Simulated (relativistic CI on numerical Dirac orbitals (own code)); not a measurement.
**Forbidden transitions in Rg LXXXVI**

Computed by Dirac-Coulomb-Breit CI, orbitals from a KLI potential per configuration, model QED (radiative potential, 1s self-energy scaled to tabulated hydrogen-like ionisation energies up to Z = 110 and extrapolated), unscaled Slater integrals (own radial code, finite nucleus).

Configurations in the expansion (outside the closed core [Ne]): 3s2 3p6 3d8, 3s2 3p5 3d9, 3s2 3p4 3d10, 3s 3p6 3d9, 3p6 3d10, 3s2 3p6 3d7 4s, 3s 3p5 3d10, 3s2 3p6 3d7 4p, 3s2 3p6 3d7 4d, 3s2 3p4 3d9 4s, 3s2 3p5 3d8 4s, 3s2 3p6 3d7 4f, 3s2 3p6 3d6 4s2, 3s2 3p4 3d9 4p, 3s2 3p5 3d8 4p, 3s2 3p6 3d6 4s 4p, 3s2 3p4 3d9 4d, 3s 3p5 3d9 4s, 3s2 3p6 3d6 4s 4d, 3s2 3p5 3d8 4d, 3s2 3p6 3d7 5s, 3s2 3p6 3d6 4p2, 3s2 3p5 3d7 4s2, 3s2 3p5 3d8 4f, 3s2 3p6 3d7 5p, 3s 3p5 3d9 4p, 3s2 3p6 3d6 4p 4d, 3s 3p6 3d8 4s, 3s2 3p5 3d7 4s 4p, 3s2 3p6 3d7 5d, 3s2 3p6 3d7 5f, 3s2 3p6 3d7 5g, 3s 3p5 3d9 4d, 3s2 3p4 3d8 4s2, 3s 3p6 3d8 4p, 3p6 3d9 4s. Levels of other configurations are missing.

```
λ vac (nm)                 Lower                     Upper  Type   A (s⁻¹)        gf  Branching (%)
   0.27342  3s2 3p6 3d8 3F_4 [1]  3s2 3p6 3d7 4s 3F_4 [50]    E2  1.83e+10  1.85e-04           11.8
   0.27399  3s2 3p6 3d8 3F_4 [1]  3s2 3p6 3d7 4s 3P_2 [49]    E2  9.86e+10  5.55e-04           32.3
   0.27400  3s2 3p6 3d8 1D_2 [2]  3s2 3p6 3d7 4s 1F_3 [52]    E2  9.76e+10  7.69e-04           46.7
   0.27418  3s2 3p6 3d8 1S_0 [3]  3s2 3p6 3d7 4s 3D_2 [55]    E2  8.74e+10  4.92e-04           15.8
   0.27422  3s2 3p6 3d8 3F_4 [1]  3s2 3p6 3d7 4s 1H_5 [46]    E2  2.25e+10  2.80e-04            9.9
   0.27440  3s2 3p6 3d8 3F_4 [1]  3s2 3p6 3d7 4s 5P_3 [45]    E2  4.03e+10  3.19e-04           47.1
   0.27442  3s2 3p6 3d8 1D_2 [2]  3s2 3p6 3d7 4s 3F_4 [50]    E2  7.68e+10  7.80e-04           49.3
   0.27448  3s2 3p6 3d8 3F_4 [1]  3s2 3p6 3d7 4s 3H_6 [44]    E2  1.03e+11  1.52e-03           84.8
   0.27481  3s2 3p6 3d8 3F_3 [4]  3s2 3p6 3d7 4s 5F_3 [78]    E2  8.57e+10  6.79e-04           57.1
   0.27496  3s2 3p6 3d8 3F_4 [1]  3s2 3p6 3d7 4s 3F_4 [41]    E2  4.65e+10  4.74e-04           18.9
   0.27519  3s2 3p6 3d8 1D_2 [2]  3s2 3p6 3d7 4s 3P_1 [47]    E2  8.80e+10  3.00e-04           38.1
   0.27526  3s2 3p6 3d8 3F_4 [1]  3s2 3p6 3d7 4s 5F_5 [40]    E2  7.59e+10  9.48e-04           77.9
   0.27547  3s2 3p6 3d8 3F_4 [1]  3s2 3p6 3d7 4s 3F_3 [39]    E2  3.81e+10  3.03e-04           17.4
   0.27552  3s2 3p6 3d8 1D_2 [2]  3s2 3p6 3d7 4s 5P_2 [42]    E2  5.47e+10  3.11e-04           33.9
   0.27575  3s2 3p6 3d8 3F_4 [1]  3s2 3p6 3d7 4s 5F_4 [38]    E2  3.50e+10  3.59e-04           40.4
   0.27651  3s2 3p6 3d8 3P_1 [7]  3s2 3p6 3d7 4s 5F_3 [78]    E2  3.73e+10  2.99e-04           24.9
   0.27676  3s2 3p6 3d8 1D_2 [2]  3s2 3p6 3d7 4s 5F_4 [38]    E2  2.24e+10  2.31e-04           25.8
   0.30270  3s2 3p6 3d8 1G_4 [6]  3s2 3p6 3d7 4s 3D_2 [55]    E2  1.05e+11  7.19e-04           18.9
   0.30321  3s2 3p6 3d8 3P_1 [7]  3s2 3p6 3d7 4s 3D_1 [54]    E2  9.15e+10  3.78e-04           15.1
   0.30404  3s2 3p6 3d8 3F_4 [1]  3s2 3p6 3d7 4s 1D_2 [27]    E2  6.84e+10  4.74e-04           20.9
   0.30434  3s2 3p6 3d8 3F_4 [1]  3s2 3p6 3d7 4s 3D_3 [26]    E2  1.00e+11  9.75e-04           39.5
   0.30507  3s2 3p6 3d8 3F_3 [4]  3s2 3p6 3d7 4s 3P_1 [47]    E2  1.04e+11  4.37e-04           45.1
   0.30511  3s2 3p6 3d8 3F_3 [4]  3s2 3p6 3d7 4s 1H_5 [46]    E2  3.89e+10  5.98e-04           17.1
   0.30526  3s2 3p6 3d8 3P_2 [5]  3s2 3p6 3d7 4s 3F_3 [51]    E2  7.45e+10  7.29e-04           44.4
   0.30527  3s2 3p6 3d8 1G_4 [6]  3s2 3p6 3d7 4s 1F_3 [52]    E2  9.30e+10  9.09e-04           44.5
   0.30528  3s2 3p6 3d8 1D_2 [2]  3s2 3p6 3d7 4s 1D_2 [27]    E2  9.41e+10  6.57e-04           28.7
   0.30536  3s2 3p6 3d8 3F_4 [1]  3s2 3p6 3d7 4s 3P_2 [24]    E2  7.03e+10  4.91e-04           48.8
   0.30548  3s2 3p6 3d8 3F_3 [4]  3s2 3p6 3d7 4s 5P_2 [42]    E2  7.28e+10  5.09e-04           45.1
   0.30560  3s2 3p6 3d8 3P_1 [7]  3s2 3p6 3d7 4s 3F_2 [53]    E2  7.06e+10  4.94e-04           33.4
   0.30567  3s2 3p6 3d8 1G_4 [6]  3s2 3p6 3d7 4s 3F_3 [51]    E2  3.13e+10  3.07e-04           18.7
   0.30580  3s2 3p6 3d8 1G_4 [6]  3s2 3p6 3d7 4s 3F_4 [50]    E2  5.25e+10  6.62e-04           33.7
   0.30603  3s2 3p6 3d8 3F_3 [4]  3s2 3p6 3d7 4s 3F_4 [41]    E2  1.00e+11  1.26e-03           40.6
   0.30610  3s2 3p6 3d8 3P_2 [5]  3s2 3p6 3d7 4s 3P_2 [49]    E2  1.25e+11  8.80e-04           41.0
   0.30640  3s2 3p6 3d8 1D_2 [2]  3s2 3p6 3d7 4s 1P_1 [25]    E2  2.02e+11  8.54e-04           88.4
   0.30660  3s2 3p6 3d8 1D_2 [2]  3s2 3p6 3d7 4s 3P_2 [24]    E2  5.01e+10  3.53e-04           34.8
   0.30667  3s2 3p6 3d8 3F_3 [4]  3s2 3p6 3d7 4s 3F_3 [39]    E2  1.23e+11  1.22e-03           56.3
   0.30679  3s2 3p6 3d8 1G_4 [6]  3s2 3p6 3d7 4s 1H_5 [46]    E2  1.65e+11  2.56e-03           72.6
   0.30682  3s2 3p6 3d8 3F_4 [1]  3s2 3p6 3d7 4s 3F_4 [23]    E2  1.92e+11  2.44e-03           69.7
   0.30692  3s2 3p6 3d8 3P_1 [7]  3s2 3p6 3d7 4s 3P_2 [49]    E2  6.68e+10  4.72e-04           21.9
   0.30712  3s2 3p6 3d8 1G_4 [6]  3s2 3p6 3d7 4s 3H_6 [44]    E2  1.85e+10  3.40e-04           15.2
   0.30731  3s2 3p6 3d8 3P_2 [5]  3s2 3p6 3d7 4s 3F_4 [41]    E2  5.54e+10  7.06e-04           22.5
   0.30733  3s2 3p6 3d8 3F_4 [1]  3s2 3p6 3d7 4s 5F_5 [22]    E2  5.66e+10  8.82e-04           95.2
   0.30772  3s2 3p6 3d8 1G_4 [6]  3s2 3p6 3d7 4s 3F_4 [41]    E2  4.22e+10  5.39e-04           17.1
   0.30808  3s2 3p6 3d8 1D_2 [2]  3s2 3p6 3d7 4s 3F_4 [23]    E2  7.02e+10  8.99e-04           25.5
   0.30812  3s2 3p6 3d8 1S_0 [3]  3s2 3p6 3d7 4s 1D_2 [27]    E2  7.42e+10  5.28e-04           22.6
```

Terms are leading LS components. Brackets give the number of a level in order of energy, since labels repeat. The list gives strong lines, with weight on those to low levels, among the lowest 400 of 7894 levels, so that lines to higher ones, which can be the strongest, are missing. Levels whose partners in the same complex of configurations lie outside the list can be far off, and so can their lines. Rates are taken at the computed energies, electric ones in the length gauge.

At this charge energies of transitions that change n are usually good to better than 1 %, and those within a shell (Δn = 0) to a few per cent.

LS names give the leading component of a level, which can be under half, so a name can repeat, a term be missing and a line seem to break the LS rules.

Time and hardware: the calculation behind this took 7 s of wall time on one thread (processor not recorded).
